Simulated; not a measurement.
## Energy profile

The step: C₂H₆BCl ([CH3][B]([CH3])[Cl]) + H₂ → C₂H₇B ([CH3][BH][CH3]) + HCl; bonds formed: B1–H6, Cl2–H5; bonds broken: B1–Cl2, H5–H6 (atoms numbered as in the saddle structure below).

B1  (-0.003, -0.244, 0.114)
Cl2  (1.413, -0.141, 1.826)
C3  (0.869, -0.131, -1.181)
C4  (-1.210, 0.679, 0.492)
H5  (0.507, -1.158, 1.191)
H6  (-0.218, -1.476, 0.444)
H7  (1.223, 0.894, -1.323)
H8  (1.735, -0.795, -1.195)
H9  (0.248, -0.378, -2.050)
H10  (-1.608, 0.506, 1.493)
H11  (-0.932, 1.734, 0.413)
H12  (-2.024, 0.509, -0.223)
(Å)

Electronic energies by CCSD(T) at an estimated basis limit (MP2 extrapolated from triple and quadruple zeta, plus CCSD(T) − MP2 in triple zeta), on PBE0-D4/def2-TZVP structures; C₂H₈BCl, closed shell; no counterpoise correction. Basis: def2-TZVPP and def2-QZVPP; cores frozen in the correlated methods. Extrapolation: Hartree–Fock as exp(−7.88 √X), correlation as X^−2.97.

(1) Give the profile in kcal/mol, counted from the separated reactants. (To be estimated.)

No T1 diagnostic of these runs exceeds 0.011. The start structure is not quite a true minimum (one mode of 61i cm⁻¹). The end structure is not quite a true minimum (one mode of 36i cm⁻¹).

Results:

(1) By the calculation:
```csv
point,kcal/mol
"separated: C₂H₆BCl (linked as [CH3][B]([CH3])[Cl]; B1, Cl2, C3, C4, H7, H8, H9, H10, H11, H12; singlet) + H₂ (H5, H6; singlet)",0.00
start structure,-0.77
saddle,31.58
end structure,18.68
"separated: C₂H₇B (linked as [CH3][BH][CH3]; B1, C3, C4, H6, H7, H8, H9, H10, H11, H12; singlet) + HCl (Cl2, H5; singlet)",20.64
```

For scale, one of the runs: CCSD(T)/def2-TZVPP, 247 basis functions, launched by `dft run in.yaml --threads 4 --pin off --events-out ev --progress --plain --max-ram 9574MiB`. Time: 80 s of wall clock on 4 CPU threads of an Arm Neoverse V2; the host was shared. Peak host memory: 5.1 GiB.
